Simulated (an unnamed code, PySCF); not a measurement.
H3F3GeOSi (SMILES [F][Ge]([F])([F])[O][SiH3]), singlet, at the geometry of the source list. Base run: PySCF with CASSCF(6,6)/STO-3G.

The PySCF input:
```python
from pyscf import gto, scf, mcscf
import numpy

mol = gto.M(
    atom='''
F     2.31170000   -0.42100000   -1.24130000
Ge    1.49920000    0.16900000    0.11660000
F     2.39310000   -0.28480000    1.46670000
F     1.56380000    1.85640000    0.01720000
O    -0.03660000   -0.42770000    0.20990000
Si   -1.66210000   -0.24150000   -0.09690000
H    -1.81360000    0.41760000   -1.39430000
H    -2.17920000    0.57240000    1.00280000
H    -2.07620000   -1.64030000   -0.08080000
''',
    basis='sto-3g',
    verbose=4,
)

mf = scf.RHF(mol)
mf.kernel()
mc = mcscf.CASSCF(mf, 6, 6)
mc.fix_spin_(ss=0.0)
mc.kernel()
occ = numpy.linalg.eigvalsh(mc.fcisolver.make_rdm1(mc.ci, mc.ncas, mc.nelecas))[::-1]
ss = mc.fcisolver.spin_square(mc.ci, mc.ncas, mc.nelecas)[0]
print('natural occupations', occ.round(4), ' <S^2>', round(ss, 4))
```

Programs used: unnamed code, PySCF; a row that names a program was run with it.

The base run was repeated with changes; each row names its change, and settings that it needs were set with it.

```json
[
 {"change": "base", "ΔE vs base (mEh)": "0.000", "natural occupations": "1.99 1.98 1.97 0.03 0.02 0.01", "<S^2> of the state": "0.00"},
 {"change": "start = MP2 natural orbitals", "ΔE vs base (mEh)": "-1.574", "natural occupations": "1.98 1.97 1.97 0.04 0.02 0.02", "<S^2> of the state": "0.00"},
 {"change": "active space = 4 electrons, 6 orbitals", "ΔE vs base (mEh)": "…", "natural occupations": "…", "<S^2> of the state": "0.00"},
 {"change": "correction = SC-NEVPT2", "ΔE vs base (mEh)": "…", "natural occupations": "1.99 1.98 1.97 0.03 0.02 0.01", "<S^2> of the state": "0.00"},
 {"change": "code = unnamed", "ΔE vs base (mEh)": "-1.561", "natural occupations": "-", "<S^2> of the state": "-"},
 {"change": "fix_spin_ = off", "ΔE vs base (mEh)": "0.000", "natural occupations": "1.99 1.98 1.97 0.03 0.02 0.01", "<S^2> of the state": "0.00"},
 {"change": "solver = newton", "ΔE vs base (mEh)": "0.000", "natural occupations": "1.99 1.98 1.97 0.03 0.02 0.01", "<S^2> of the state": "0.00"},
 {"change": "state_average = 2 states", "ΔE vs base (mEh)": "21.405", "natural occupations": "-", "<S^2> of the state": "-"},
 {"change": "active space = 4 electrons, 4 orbitals", "ΔE vs base (mEh)": "…", "natural occupations": "…", "<S^2> of the state": "0.00"},
 {"change": "active space = 2 electrons, 4 orbitals", "ΔE vs base (mEh)": "30.158", "natural occupations": "1.97 0.03 0.00 0.00", "<S^2> of the state": "0.00"},
 {"change": "orbitals = fixed (CASCI)", "ΔE vs base (mEh)": "42.910", "natural occupations": "2.00 2.00 2.00 0.00 0.00 0.00", "<S^2> of the state": "0.00"}
]
```

**Question.** Complete the blanks.

**Answer.** 
- active space = 4 electrons, 6 orbitals, ΔE vs base (mEh): 13.669
- active space = 4 electrons, 6 orbitals, natural occupations: 1.98 1.97 0.03 0.02 0.00 0.00
- correction = SC-NEVPT2, ΔE vs base (mEh): -111.6
- active space = 4 electrons, 4 orbitals, ΔE vs base (mEh): 16.145
- active space = 4 electrons, 4 orbitals, natural occupations: 1.98 1.98 0.02 0.02

Active orbitals are taken around the Fermi level unless the row says otherwise; CASSCF can end in different local minima, and two programs can end on different orbitals. State-averaged rows give the lowest state.
